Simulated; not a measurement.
The numbers below are computed, except where a source is named.
Question: Neutral seaborgium, 106 electrons, occupied as [Rn] 5f14 6d4 7s2. Level of theory: Dirac Kohn-Sham, PBE, spin-unpolarised, spherical densities, point nucleus; open shells fill j = l - 1/2 first (a radial shooting solver on a logarithmic mesh with Libxc functionals). Some entries of the table are withheld. Estimate them.

orbital  occ.  eigenvalue (hartree)  <r> (bohr)
1s1/2       2             -6098.157     0.01081
2s1/2       2             -1206.642     0.04451
2p1/2       2             -1167.158     0.03519
2p3/2       4             -873.2941     0.04757
3s1/2       2             -317.7688      0.1172
3p1/2       2             -300.1402      0.1092
3p3/2       4             -229.9537      0.1313
3d3/2       4             -204.2969      0.1122
3d5/2       6             -191.5556      0.1184
4s1/2       2             -87.60347      0.2521
4p1/2       2             -79.40937      0.2487
4p3/2       4             -59.86451      0.2898
4d3/2       4             -47.60206      0.2821
4d5/2       6             -44.28507      0.2934
4f5/2       6             -28.14177      0.2738
4f7/2       8             -27.19004      0.2791
5s1/2       2             -21.20129      0.5054
5p1/2       2             -17.72253      0.5179
5p3/2       4             -12.39668      0.6019
5d3/2       4              -7.47334      0.6471
5d5/2       6              -6.70289      0.6741
6s1/2       2              -3.28559       1.082
6p1/2       2                   (1)         (2)
6p3/2       4                   (3)         (4)
5f5/2       6              -1.10621      0.8543
5f7/2       8              -0.97060      0.8788
7s1/2       2              -0.24172       3.029
6d3/2       4              -0.14568       2.290
6d5/2       0              -0.09784       2.556

Answer: 
(1) 6p1/2 eigenvalue (hartree): -2.17105
(2) 6p1/2 <r> (bohr): 1.184
(3) 6p3/2 eigenvalue (hartree): -1.25204
(4) 6p3/2 <r> (bohr): 1.451

Run time: the run behind this needed 0.21 s of wall time on one thread (processor not recorded).
